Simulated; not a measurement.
Results of a calculation; reference values are marked as such.
Ionisation ladder of americium, from Am LXVII to Am LXXXVIII. Each ion is in the ground configuration listed by NIST, and IE = E(next ion) - E(this ion). Level of theory: scalar-relativistic Kohn-Sham, BLYP, spin-polarised, spherical densities, finite nucleus; open shells are filled with parallel spins first (spin-orbit coupling, left out, can overturn this in heavy ions); Fermi nuclear charge, rms radius 5.9048 fm (a radial shooting solver on a logarithmic mesh with Libxc functionals).

species      configuration  IE, Delta-SCF (eV)  -e(HOMO) (eV)     HOMO  <r> HOMO (bohr)  IE, NIST (eV)    kind  error (eV)
Am LXVII     [Ar] 3d10 4s1              5073.4         5036.8    4s up            0.271           5050  theory       +23.4
Am LXVIII        [Ar] 3d10              8140.6         8058.2       3d            0.128           8040  theory      +100.6
Am LXIX           [Ar] 3d9              8317.1         8234.2  3d down            0.128           8210  theory      +107.1
Am LXX            [Ar] 3d8              8494.4         8411.2  3d down            0.127           8390  theory      +104.4
Am LXXI           [Ar] 3d7              8672.5         8588.9  3d down            0.126           8590  theory       +82.5
Am LXXII          [Ar] 3d6              8851.0         8767.2  3d down            0.126           8770  theory       +81.0
Am LXXIII         [Ar] 3d5              9080.7         8994.1    3d up            0.125           8950  theory      +130.7
Am LXXIV          [Ar] 3d4              9265.5         9178.4    3d up            0.124           9380  theory      -114.5
Am LXXV           [Ar] 3d3              9451.0         9363.5    3d up            0.123           9560  theory      -109.0
Am LXXVI          [Ar] 3d2              9637.1         9549.4    3d up            0.123           9770  theory      -132.9
Am LXXVII         [Ar] 3d1              9823.6         9735.7    3d up            0.122           9960  theory      -136.4
Am LXXVIII            [Ar]             10810.4        10735.7       3p            0.136          10490  theory      +320.4
Am LXXIX      [Ne] 3s2 3p5             10975.4        10901.1  3p down            0.135          10650  theory      +325.4
Am LXXX       [Ne] 3s2 3p4             11137.9        11064.7  3p down            0.135          10830  theory      +307.9
Am LXXXI      [Ne] 3s2 3p3             11351.6        11274.0    3p up            0.134          11000  theory      +351.6
Am LXXXII     [Ne] 3s2 3p2             11520.0        11442.7    3p up            0.134          12400  theory      -880.0
Am LXXXIII    [Ne] 3s2 3p1             11685.4        11609.6    3p up            0.133          12600  theory      -914.6
Am LXXXIV         [Ne] 3s2             13053.2        12981.8       3s            0.131          13000  theory       +53.2
Am LXXXV          [Ne] 3s1             13241.3        13168.0    3s up            0.131          13190  theory       +51.3
Am LXXXVI             [Ne]               28296          28088       2p           0.0504          27110  theory     +1186.3
Am LXXXVII    [He] 2s2 2p5               28744          28537  2p down           0.0502          27550  theory     +1194.4
Am LXXXVIII   [He] 2s2 2p4               29184          28982  2p down           0.0499          28040  theory     +1144.2

Reference values: NIST Atomic Spectra Database (exp. = measured, semi-emp. = semi-empirical, theory = theoretical value adopted there). The ionisation energy per charge of the ion left behind rises most, in proportion, at Am LXXXVI ([Ne]), from 155.78 to 329.03 eV. Open shells are spherical and high-spin; term and fine-structure splittings are not resolved. Spin-orbit splitting is averaged out at the scalar-relativistic level.

Cost: 23 timed runs behind this needed 0.11 to 0.22 s of wall time each (median 0.17 s), on one thread (processor not recorded).
